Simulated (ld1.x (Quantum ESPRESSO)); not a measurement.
Plane-wave convergence, RRKJ potential for Ce (Z = 58)

| Item | Value |
| --- | --- |
| Element | cerium |
| Generator | ld1.x (Quantum ESPRESSO) 7.5 |
| Type | norm-conserving RRKJ (Kleinman–Bylander form) |
| Functional | PBE |
| Relativity | scalar-relativistic |
| Frozen core | [Kr] 4d10 4f1 |
| Valence charge | 11 |
| Reference configuration | 5s2 5p6 5d1 6s2 6p0 |
| Partial waves | 5s (bound): rc 1.70 bohr; 5d (bound): rc 2.15 bohr; 5p (bound): rc 1.85 bohr |
| Local potential | the p channel |
| Core correction | none |
| rho0 | 0.01 |

Occupied shells without a wave of their own: 6s. They enter only through the test configuration that unscreens the potential.

The pseudo-atom Hamiltonian at the reference potential is diagonalised in spherical Bessel functions j_l(qr) that vanish at 20 bohr, with q² up to the cutoff. All-electron valence levels (Ry): 5s -2.9833, 6s -0.2752, 5d -0.2248, 5p -1.7070, 6p -0.0991.

**Question.** How do the lowest levels (Ry) of each channel move with the cutoff, and are there ghosts?

**Answer.**

| cutoff (Ry) | s #1 | s #2 | s #3 | d #1 | p #1 | p #2 | f #1 | f #2 | Σ f·Δε (mRy) |
| --- | --- | --- | --- | --- | --- | --- | --- | --- | --- |
| 8 | -2.6650 | -0.2693 | 0.0008 | -0.2043 | -1.6401 | -0.0947 | 0.0902 | 0.1951 | 1096.0 |
| 12 | -2.8239 | -0.2768 | -0.0002 | -0.2188 | -1.6458 | -0.0956 | 0.0902 | 0.1950 | 714.7 |
| 15 | -2.8869 | -0.2814 | -0.0009 | -0.2190 | -1.6648 | -0.0966 | 0.0902 | 0.1949 | 465.2 |
| 21 | -2.9457 | -0.2867 | -0.0017 | -0.2209 | -1.6932 | -0.0986 | 0.0901 | 0.1949 | 164.8 |
| 25 | -2.9468 | -0.2869 | -0.0018 | -0.2223 | -1.7028 | -0.0995 | 0.0901 | 0.1949 | 103.3 |
| 35 | -2.9565 | -0.2872 | -0.0018 | -0.2246 | -1.7049 | -0.0997 | 0.0901 | 0.1949 | 68.1 |
| 45 | -2.9736 | -0.2879 | -0.0019 | -0.2248 | -1.7060 | -0.0998 | 0.0901 | 0.1949 | 26.0 |
| 50 | -2.9799 | -0.2881 | -0.0019 | -0.2248 | -1.7065 | -0.0998 | 0.0901 | 0.1949 | 10.2 |
| 60 | -2.9829 | -0.2881 | -0.0019 | -0.2248 | -1.7069 | -0.0998 | 0.0901 | 0.1949 | 1.6 |
| 70 | -2.9831 | -0.2881 | -0.0019 | -0.2248 | -1.7069 | -0.0998 | 0.0901 | 0.1949 | 0.8 |
| 90 | -2.9833 | -0.2881 | -0.0019 | -0.2248 | -1.7070 | -0.0998 | 0.0901 | 0.1949 | 0.2 |
| 400 | -2.9833 | -0.2881 | -0.0019 | -0.2248 | -1.7070 | -0.0999 | 0.0901 | 0.1949 | 0.0 |

Result: no extra level below or beside the all-electron valence levels (s, d, p, f tested); 10 mRy is reached at 55 Ry and 1 mRy at 70 Ry.

2 of 7 tests not solved or not reliable.

The run behind this took 2 s of wall time on one thread (processor not recorded).
